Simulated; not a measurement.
Results of a calculation; reference values are marked as such.
Correlation energies from several functionals, in hartree. Species: Po+ [Hg] 6p3; Cs [Xe] 6s1; N [He] 2s2 2p3. Level of theory: non-relativistic Kohn-Sham, PBE, spin-polarised, spherical densities, point nucleus (a radial shooting solver on a logarithmic mesh with Libxc functionals). Every spin shell is full or empty, so the densities are truly spherical. Functionals are evaluated on that one density, not self-consistently.

| functional | Po+ | Cs | N |
|---|---|---|---|
| PW92 | -8.6982 | -5.2580 | -0.42616 |
| VWN5 | -8.7337 | -5.2803 | -0.42858 |
| PZ | -8.7045 | -5.2586 | -0.42060 |
| Wigner | -4.4286 | -2.9019 | -0.26713 |
| LYP | -4.5050 | -2.7802 | -0.19242 |
| P86 | -5.7647 | -3.3563 | -0.19573 |
| AM05 | -8.2058 | -4.9044 | -0.37988 |
| OP (B88) | -4.4149 | -2.6994 | -0.19313 |
| revTPSS | -5.1690 | -2.9918 | -0.19172 |
| SCAN | -5.1588 | -2.9526 | -0.18043 |
| r2SCAN | -5.1772 | -2.9715 | -0.18149 |

Run times: 3 timed runs behind this needed 0.15 to 0.44 s of wall time each, on one thread (processor not recorded).
